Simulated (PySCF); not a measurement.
A side-by-side comparison of computed properties.

First species: C₂H₁₀Si₄.
Geometry (PBE0-D3(BJ)/def2-SVP, Å), atoms numbered from 1 in this order:
```xyz
16
C2H10Si4 angstrom
C      2.634    0.613   -1.421
C      2.217    0.541   -0.279
Si     1.496    0.358    1.399
Si    -0.042   -1.412    1.273
Si    -1.248   -1.086   -0.710
Si    -1.979    1.141   -0.766
H      3.011    0.686   -2.425
H      2.585    0.122    2.393
H      0.777    1.619    1.756
H     -0.962   -1.366    2.454
H      0.674   -2.727    1.274
H     -2.418   -2.019   -0.785
H     -0.349   -1.353   -1.876
H     -2.797    1.429    0.454
H     -0.794    2.052   -0.773
H     -2.811    1.412   -1.979
```

Second species: C₇H₁₀.
InChI=1S/C7H10/c1-3-7(2)5-4-6-7/h1H,4-6H2,2H3

Levels: PBE0/def2-SVPD for dipole moment, HOMO energy, LUMO energy, HOMO–LUMO gap, static isotropic polarisability and electronic spatial extent ⟨r²⟩ about the centre of nuclear charge; TDDFT PBE0/def2-SVPD for lowest singlet excitation; TDA PBE0/def2-SVPD for lowest triplet excitation (Tamm–Dancoff); ΔSCF PBE0/def2-SVPD for vertical ionisation energy; PBE0-D3(BJ)/def2-SVP for rotational constant A and rotational constant C. Geometries: PBE0-D3(BJ)/def2-SVP. Each species is one conformer at its optimised geometry, gas phase, non-relativistic unless stated; the electronic structure was computed with PySCF and density fitting.

The conformers computed, where there is a choice (atom-mapped SMILES and torsion angles):
- `[CH:1]#[C:2][SiH2:3][SiH2:4][SiH2:5][SiH3:6]`: C2–Si3–Si4–Si5 -44°, Si3–Si4–Si5–Si6 -49°

Values for the first species:

* Dipole moment: 0.47 D
* HOMO energy: -7.73 eV
* LUMO energy: -0.54 eV
* HOMO–LUMO gap: 7.19 eV
* Lowest singlet excitation: 5.74 eV
* Lowest triplet excitation (Tamm–Dancoff): 4.73 eV
* Static isotropic polarisability: 142.0 au
* Vertical ionisation energy: 9.33 eV
* Electronic spatial extent ⟨r²⟩ about the centre of nuclear charge: 1663 bohr²
* Rotational constant A: 1.566 GHz
* Rotational constant C: 0.783 GHz

(1) Estimate the same properties for the second species, and the change in each.

## Answers

(1) 
```csv
property,first,second,second less first
dipole moment,0.47 D,0.81 D,+0.34 D
HOMO energy,-7.73 eV,-7.50 eV,+0.23 eV
LUMO energy,-0.54 eV,0.70 eV,+1.24 eV
HOMO–LUMO gap,7.19 eV,8.20 eV,+1.01 eV
lowest singlet excitation,5.74 eV,6.47 eV,+0.73 eV
lowest triplet excitation (Tamm–Dancoff),4.73 eV,5.22 eV,+0.49 eV
static isotropic polarisability,142.0 au,80.3 au,-61.7 au
vertical ionisation energy,9.33 eV,9.51 eV,+0.18 eV
electronic spatial extent ⟨r²⟩ about the centre of nuclear charge,1663 bohr²,773 bohr²,-890 bohr²
rotational constant A,1.566 GHz,4.463 GHz,+2.897 GHz
rotational constant C,0.783 GHz,1.852 GHz,+1.069 GHz
```

On the first: The vertical singlet–triplet gap S1 − T1 is 1.01 eV (TDDFT singlet less Tamm–Dancoff triplet; S1: HOMO→LUMO, weight 0.58; T1: HOMO→LUMO+1, weight 0.30, beside HOMO−2→LUMO, weight 0.20). No computed singlet falls in the visible range (750 to 380 nm, 1.65 to 3.26 eV); S1 lies 2.48 eV above its blue end.

On the second: No computed singlet falls in the visible range (750 to 380 nm, 1.65 to 3.26 eV); S1 lies 3.21 eV above its blue end. The principal polarisabilities are 69.7, 72.9 and 98.4 au; their mean is the isotropic value.

Wall time of the runs with 16 to 17 atoms in the input: PBE0-D3(BJ)/def2-SVP geometry optimisation (2 runs), 80 s to 1.7 min each; TDDFT PBE0/def2-SVPD (2 runs), 98 s to 4.4 min each. They ran on one thread (processor not recorded). This isn't a like-for-like benchmark.
